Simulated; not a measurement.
Task: The mean radii <r> (bohr) of the occupied orbitals of an atom or ion are listed with their occupations. All-electron calculation, Dirac Kohn-Sham, PBE, spin-unpolarised, spherical densities, point nucleus. Program: a radial shooting solver on a logarithmic mesh with Libxc functionals.

orbital      occ.      <r>
1s1/2           2  0.01299
2s1/2           2  0.05371
2p1/2           2  0.04332
2p3/2           4  0.05398
3s1/2           2   0.1392
3p1/2           2   0.1306
3p3/2           4   0.1491
3d3/2           4   0.1283
3d5/2           6   0.1337
4s1/2           2   0.2871
4p1/2           2   0.2829
4p3/2           4   0.3123
4d3/2           4   0.3007
4d5/2           6   0.3087
4f5/2    0.428571   0.2806
4f7/2    0.571429   0.2841

Name the element and its charge. Open shells, if any, are shared by 2j + 1.

Result: Z = 95, americium, charge +48: Am48+ in [Kr] 4d10 4f1. The 1s radius gives Z: for a bare nucleus <r> = (2 gamma + 1)/(2Z) with gamma = sqrt(1 - (Z/c)^2), 0.01285 bohr for Z = 95, and screening makes it slightly larger (0.01299 here). The occupations add up to 47, and the charge is Z minus that.

Run time: the run behind this took 0.13 s on one thread (processor not recorded).
